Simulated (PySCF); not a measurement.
Level of theory and gas-phase deprotonation enthalpies: `CP1C=C([SiH3])CC1` (C5H11PSi)

Coordinates in Å; atoms count from 1 in this order:
```
C    -2.4534    0.0590    0.9005
P    -1.6091    0.9198   -0.5206
C    -0.0305    1.2668    0.3263
C     0.8979    0.3179    0.2210
Si    2.6127    0.3928    0.9910
C     0.4787   -0.8967   -0.5600
C    -0.8019   -0.5573   -1.3318
H    -2.7714    0.8084    1.6229
H    -1.7886   -0.6534    1.3853
H    -3.3361   -0.4548    0.5240
H     0.1127    2.1940    0.8589
H     2.7606    1.6581    1.7072
H     2.7627   -0.7358    1.9151
H     3.6171    0.2830   -0.0705
H     1.2726   -1.2144   -1.2398
H     0.3111   -1.7212    0.1403
H    -0.5556   -0.2579   -2.3544
H    -1.4971   -1.3957   -1.3920
```

All levels share the GFN2-xTB structures and the GFN2-xTB thermal terms; only the single-point energies (PySCF) change. Values are gas-phase deprotonation enthalpies (298 K, kJ/mol).

At TPSSh-D3(BJ)/def2-SV(P):
```tsv
quantity	value
Si5	1577
C3	1643
C1	1645
C7	1664
```

**Question.** What does M06-2X/ma-def2-SVP give?

**Answer.** Si5: 1544 (change -33); C3: 1606 (change -37); C1: 1608 (change -37); C7: 1631 (change -33).

Caveats: def2-SV(P) is a small basis, whose errors can reach tens of kJ/mol; the order of C3 and C1, of C1 and C7 is undecided: the gaps lie inside the method's error (some 20 kJ/mol, one structure a species); C6 is not listed: the run failed or kept an imaginary mode, or the ion rearranged or equalled another; def2-SV(P) has no diffuse functions and serves anions poorly.

Timing: of two timed runs behind this (inputs of 18 atoms), the shorter took 2.8 min of wall time and the longer 14 min, on one thread of Intel Xeon at 2.7 GHz. The hosts were shared with other jobs.
